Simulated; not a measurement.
Consider the redistribution: `C[SiH2][Se][Se]C` + `C=C[SiH2]O` → `C=C[Se][SiH2]C` + `C[Se][SiH2]O`.

Gas-phase electronic energies from the program, PBE0-D4/def2-TZVP geometries. CBS: MP2 limit from def2 TZ/QZ plus the TZ coupled-cluster correction, frozen cores. Functionals use def2-TZVPP. For Se outer-core shells are correlated without core-valence functions, which leaves a few kJ/mol of doubt a bond. Scalar relativity is left out up to krypton. Each species was taken in one conformer, which may not be the lowest.

```json
{"level": "ωB97X-V", "ΔE (kJ/mol)": "0.4"}
{"level": "B2PLYP", "ΔE (kJ/mol)": "1.5"}
{"level": "MP2/def2-TZVPP", "ΔE (kJ/mol)": "-6.6"}
{"level": "CCSD(T)/def2-TZVPP", "ΔE (kJ/mol)": "-2.5"}
```

(1) What does CCSD(T)/CBS give? (Best estimate.)

Largest T1 diagnostic among the species: 0.011.

## Answers

(1) The program gave: -0.3 kJ/mol. The listed levels differ from it by 0.7, 1.8, -6.3, -2.2 kJ/mol.

In def2-TZVPP, CCSD(T) changes the Hartree–Fock value by −10.7 kJ/mol (the triples alone add −1.1 kJ/mol) and MP2 changes it by −14.8 kJ/mol.

CCSD(T)/CBS has its own doubt, a few kJ/mol and more with outer-core shells, so smaller differences from it don't rank the levels.

Wall-clock times of runs on species here: PBE0-D4/def2-TZVP vibrational analysis (2 runs), 2 to 4 min each. They ran on 2 to 3 threads (processor not recorded), plus one NVIDIA H100 GPU for one of the runs. Some shared GPUs; development build.
